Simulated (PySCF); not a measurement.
An unknown gives this computed stick spectrum. Method: TDDFT CAM-B3LYP/def2-SVPD, vertical, gas phase, core orbitals frozen in the response in PySCF. Geometries: PBE0-D3(BJ)/def2-SVP, one conformer each. Relativistic effects are left out although some hold elements past zinc.

```tsv
state	ν̃ (cm⁻¹)	f	main configurations (H = HOMO, L = LUMO)
S1	58830	0.0023	H→L+1 (55%), H→L (33%)
S2	61720	0.020	H-1→L+1 (65%), H-1→L (22%)
S3	62750	0.025	H→L (59%), H→L+1 (30%)
S4	65810	0.046	H→L+2 (71%), H-1→L (12%)
S5	66650	0.029	H-1→L (48%), H-1→L+1 (18%), H→L+2 (15%)
S6	67060	0.048	H-1→L+2 (51%), H→L+4 (16%)
```

Task: Which structure fits?
A. `C(CCl)(C[SiH3])=C`
B. `Cl[C](Cl)(Cl)[GeH3]`
C. `Cl[SiH]1CCCC1`

Result: C. Its S1, at 7.29 eV, is the highest among the candidates; the nearest of the others has S1 at 6.49 eV. S1 is HOMO→LUMO+1 (55%), HOMO→LUMO (33%). Löwdin shares by element: HOMO carbon 37% or more, chlorine 27%, silicon 16% (atoms not listed hold the other 20%); LUMO carbon 19% or more, silicon 19%, hydrogen 8% or more (atoms not listed hold the other 54%). At the same level the other candidates give, for their lowest levels:
- `C=C(C[SiH3])CCl`: 6.49 eV (f 0.320); 6.88 eV (f 0.005); 6.90 eV (f 0.029); 6.98 eV (f 0.006); 7.54 eV (f 0.064); HOMO -8.71, LUMO 0.51 eV
- `Cl[C](Cl)(Cl)[GeH3]`: 6.18 eV (f 0.016); 6.49 eV (f 0.000); 6.76 eV (f 0.000 summed over 2 states); 7.35 eV (f 0.068 summed over 2 states); 7.51 eV (f 0.050 summed over 2 states); T1 5.61 eV; HOMO -9.82, LUMO 0.01 eV
Triplets come from the Tamm–Dancoff approximation.

Timing: 3 timed runs behind this (TDDFT CAM-B3LYP/def2-SVPD; inputs of 8 to 15 atoms) needed 49 to 99 s of wall time each, on one thread (processor not recorded).
